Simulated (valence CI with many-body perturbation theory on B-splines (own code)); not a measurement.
## Lv CXII: electric-dipole lines

Method: configuration interaction combined with many-body perturbation theory (CI+MBPT): three valence electrons over a frozen Dirac-Fock core [He], radial functions for each j: 11 s, 11 p, 10 d, 8 f, 5 g, 2 h, with the one-electron correlation potential Σ1, the two-electron term Σ2, the three-electron term Σ3, Breit, model QED; selected CI, second order for the rest, scaled by the run's own slope (own B-spline code, finite nucleus).

The last digits are not significant, and no measured levels were compared; by estimate large intervals hold to a few tenths of a per cent, small ones and those within an open d or f shell to about a per cent. The start configuration was taken from a lighter ion of the sequence.

Lines 151 to 200 of 600 in falling wavelength, among levels below 54558 eV, chosen from the strongest by gf and those to the six lowest levels. Wavelengths and rates use the calculated energies. Electric multipoles are in the length gauge, E1 and E2 with the static RPA response of the core. Weak lines are less certain than strong ones. Lines between different terms over intervals too small for the method are left out, as are lines whose strength nearly cancels. The highest levels of a list are the least certain.

Levels are named by their leading jj configuration (3d3/2^4 stands for four electrons in 3d with j = 3/2), which in mixed levels can hold well under half, so a name can repeat and another be missing. Letters in brackets count levels of one name in rising energy.

| λ vac (Å) | Upper | Lower | A (s⁻¹) | log gf | Branch % |
| --- | --- | --- | --- | --- | --- |
| 5.289 | (2s^2 6d5/2) J=5/2 | (2s^2 5p3/2) J=3/2 | 6.10e+13 | 0.19 | 4.4 |
| 4.754 | (2s 2p1/2 6p1/2) J=3/2 | (2s 2p1/2 5s) J=1/2 [b] | 2.48e+13 | -0.47 | 2.4 |
| 4.747 | (2p1/2^2 6p1/2) J=1/2 | (2p1/2^2 5s) J=1/2 | 5.57e+13 | -0.42 | 3.6 |
| 4.738 | (2s 2p1/2 6p1/2) J=1/2 [a] | (2s 2p1/2 5s) J=1/2 [a] | 5.51e+13 | -0.43 | 6.3 |
| 4.737 | (2s 2p1/2 6p1/2) J=3/2 | (2s 2p1/2 5s) J=3/2 | 3.14e+13 | -0.37 | 3.0 |
| 4.729 | (2s^2 6p1/2) J=1/2 | (2s^2 5s) J=1/2 | 5.58e+13 | -0.43 | 9.4 |
| 4.724 | (2s 2p1/2 6p1/2) J=1/2 [b] | (2s 2p1/2 5s) J=3/2 | 4.87e+13 | -0.49 | 6.6 |
| 3.833 | (2s 2p1/2 5p1/2) J=3/2 | (2s 2p1/2 4d3/2) J=3/2 [b] | 2.90e+13 | -0.59 | 1.7 |
| 3.826 | (2p1/2^2 5p1/2) J=1/2 | (2p1/2^2 4d3/2) J=3/2 | 1.31e+14 | -0.24 | 6.1 |
| 3.825 | (2s 2p1/2 5p1/2) J=1/2 [a] | (2s 2p1/2 4d3/2) J=3/2 [a] | 1.29e+14 | -0.25 | 9.6 |
| 3.824 | (2s 2p1/2 5p1/2) J=3/2 | (2s 2p1/2 4d3/2) J=5/2 | 9.83e+13 | -0.06 | 5.7 |
| 3.822 | (2s^2 5p1/2) J=1/2 | (2s^2 4d3/2) J=3/2 | 1.31e+14 | -0.24 | 14.6 |
| 3.820 | (2s 2p1/2 5p1/2) J=1/2 [b] | (2s 2p1/2 4d3/2) J=1/2 | 5.60e+13 | -0.61 | 4.6 |
| 3.816 | (2s 2p1/2 5p1/2) J=1/2 [b] | (2s 2p1/2 4d3/2) J=3/2 [b] | 7.31e+13 | -0.50 | 6.0 |
| 3.812 | (2s 2p1/2 5s) J=3/2 | (2s 2p1/2 4p3/2) J=3/2 [b] | 5.13e+13 | -0.35 | 4.4 |
| 3.811 | (2p1/2^2 5s) J=1/2 | (2p1/2^2 4p3/2) J=3/2 | 2.28e+14 | 0.00 | 21.0 |
| 3.809 | (2s 2p1/2 5s) J=3/2 | (2s 2p1/2 4p3/2) J=5/2 | 1.74e+14 | 0.18 | 15.1 |
| 3.808 | (2s 2p1/2 5s) J=1/2 [a] | (2s 2p1/2 4p3/2) J=3/2 [a] | 2.30e+14 | 0.00 | 20.5 |
| 3.805 | (2s^2 5s) J=1/2 | (2s^2 4p3/2) J=3/2 | 2.33e+14 | 0.00 | 19.9 |
| 3.802 | (2s 2p1/2 5s) J=1/2 [b] | (2s 2p1/2 4p3/2) J=1/2 | 1.01e+14 | -0.36 | 9.3 |
| 3.801 | (2s 2p1/2 5s) J=1/2 [b] | (2s 2p1/2 4p3/2) J=3/2 [b] | 1.30e+14 | -0.25 | 11.9 |
| 3.310 | (2s 2p1/2 5p3/2) J=3/2 [b] | (2s 2p1/2 4d5/2) J=5/2 [b] | 4.10e+13 | -0.57 | 6.8 |
| 3.308 | (2s^2 5p3/2) J=3/2 | (2s^2 4d5/2) J=5/2 | 4.92e+13 | -0.49 | 21.0 |
| 3.308 | (2p1/2^2 5p3/2) J=3/2 | (2p1/2^2 4d5/2) J=5/2 | 4.87e+13 | -0.49 | 7.6 |
| 3.308 | (2s 2p1/2 5p3/2) J=3/2 [a] | (2s 2p1/2 4d5/2) J=5/2 [a] | 4.85e+13 | -0.50 | 11.7 |
| 3.305 | (2s 2p1/2 5p3/2) J=5/2 | (2s 2p1/2 4d5/2) J=7/2 | 4.33e+13 | -0.37 | 19.1 |
| 3.212 | (2s 2p1/2 5g7/2) J=7/2 [b] | (2s 2p1/2 4f7/2) J=7/2 [b] | 2.03e+13 | -0.60 | 2.8 |
| 3.211 | (2p1/2^2 5g7/2) J=7/2 | (2p1/2^2 4f7/2) J=7/2 | 2.32e+13 | -0.54 | 3.2 |
| 3.211 | (2s 2p1/2 5g7/2) J=7/2 [a] | (2s 2p1/2 4f7/2) J=7/2 [a] | 2.32e+13 | -0.54 | 3.2 |
| 3.211 | (2s^2 5g7/2) J=7/2 | (2s^2 4f7/2) J=7/2 | 2.32e+13 | -0.54 | 3.2 |
| 3.210 | (2s 2p1/2 5g7/2) J=9/2 | (2s 2p1/2 4f7/2) J=9/2 | 2.21e+13 | -0.47 | 3.1 |
| 3.174 | (2s 2p1/2 5g9/2) J=7/2 | (2s 2p1/2 4f7/2) J=5/2 | 6.26e+14 | 0.88 | 90.4 |
| 3.173 | (2s 2p1/2 5g9/2) J=9/2 [b] | (2s 2p1/2 4f7/2) J=7/2 [b] | 6.33e+14 | 0.98 | 91.5 |
| 3.173 | (2s 2p1/2 5g9/2) J=7/2 | (2s 2p1/2 4f7/2) J=7/2 [b] | 4.13e+13 | -0.30 | 6.0 |
| 3.173 | (2p1/2^2 5g9/2) J=9/2 | (2p1/2^2 4f7/2) J=7/2 | 6.67e+14 | 1.00 | 96.4 |
| 3.172 | (2s 2p1/2 5g9/2) J=9/2 [a] | (2s 2p1/2 4f7/2) J=7/2 [a] | 6.66e+14 | 1.00 | 96.3 |
| 3.172 | (2s^2 5g9/2) J=9/2 | (2s^2 4f7/2) J=7/2 | 6.67e+14 | 1.00 | 96.4 |
| 3.171 | (2s 2p1/2 5g9/2) J=11/2 | (2s 2p1/2 4f7/2) J=9/2 | 6.67e+14 | 1.08 | 96.4 |
| 3.171 | (2s 2p1/2 5g9/2) J=9/2 [b] | (2s 2p1/2 4f7/2) J=9/2 | 3.31e+13 | -0.30 | 4.8 |
| 3.144 | (2p1/2^2 5f5/2) J=5/2 | (2p1/2^2 4d5/2) J=5/2 | 2.79e+13 | -0.61 | 2.2 |
| 3.141 | (2s 2p1/2 5f5/2) J=5/2 [a] | (2s 2p1/2 4d5/2) J=5/2 [a] | 2.75e+13 | -0.61 | 2.2 |
| 3.139 | (2s 2p1/2 5f5/2) J=7/2 | (2s 2p1/2 4d5/2) J=7/2 | 2.57e+13 | -0.52 | 2.1 |
| 3.139 | (2s^2 5f5/2) J=5/2 | (2s^2 4d5/2) J=5/2 | 2.77e+13 | -0.61 | 2.2 |
| 3.087 | (2s 2p1/2 5g7/2) J=5/2 | (2s 2p1/2 4f5/2) J=3/2 | 5.94e+14 | 0.71 | 82.6 |
| 3.086 | (2s 2p1/2 5g7/2) J=7/2 [b] | (2s 2p1/2 4f5/2) J=5/2 [b] | 6.14e+14 | 0.85 | 85.4 |
| 3.086 | (2s 2p1/2 5g7/2) J=5/2 | (2s 2p1/2 4f5/2) J=5/2 [b] | 7.31e+13 | -0.20 | 10.2 |
| 3.086 | (2p1/2^2 5g7/2) J=7/2 | (2p1/2^2 4f5/2) J=5/2 | 6.69e+14 | 0.88 | 93.1 |
| 3.085 | (2s 2p1/2 5g7/2) J=7/2 [a] | (2s 2p1/2 4f5/2) J=5/2 [a] | 6.68e+14 | 0.88 | 93.1 |
| 3.085 | (2s^2 5g7/2) J=7/2 | (2s^2 4f5/2) J=5/2 | 6.68e+14 | 0.88 | 93.0 |
| 3.084 | (2s 2p1/2 5g7/2) J=9/2 | (2s 2p1/2 4f5/2) J=7/2 | 6.68e+14 | 0.98 | 93.1 |

Timing: the run behind this took 2.7 min of wall time on one thread of Intel Xeon Platinum 8259CL (Skylake/Cascade Lake). The host was shared with other jobs.
